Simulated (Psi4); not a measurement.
## MP2, SCS-MP2 and SOS-MP2 from spin components

System: ethylene glycol (C$_{2}$H$_{6}$O$_{2}$), singlet, geometry from GFN2-xTB. Level: MP2/def2-SVP in Psi4 1.11. Sums are taken with unrounded values, so a last digit can differ.

Here is a job for Psi4.
```
memory 2 GB

molecule {
0 1
  O     1.38480944   -0.51703396    0.01925038
  C     0.63593471    0.66257732   -0.20411086
  C    -0.80962484    0.23953553   -0.46911940
  O    -1.37689539   -0.38967378    0.64803598
  H     2.30086070   -0.28391734    0.19614369
  H     0.67004895    1.31206457    0.68083693
  H     1.02225299    1.21537918   -1.07037932
  H    -1.42241621    1.11769774   -0.68142625
  H    -0.82464553   -0.43123556   -1.33973580
  H    -0.76727251   -1.08900366    0.91565150
}

set basis def2-svp
set freeze_core true

energy('mp2')
print_variables()
```

It gave an SCF energy of -228.761364 Eh, a same-spin correlation energy of -0.162119 Eh and an opposite-spin one of -0.494709 Eh.

Task: Work out the MP2, SCS-MP2 (6/5 and 1/3) and SOS-MP2 (1.3 and 0) correlation and total energies.

Result: MP2: -0.494709 + (-0.162119) = -0.656829 Eh, total -229.418193 Eh, as the program printed. SCS-MP2: 1.2 × (-0.494709) + (-0.162119)/3 = -0.647691 Eh, total -229.409055 Eh. SOS-MP2: 1.3 × (-0.494709) = -0.643122 Eh, total -229.404486 Eh. Opposite spins carry 75 % of the MP2 correlation; same-spin pairs are already kept apart by exchange.
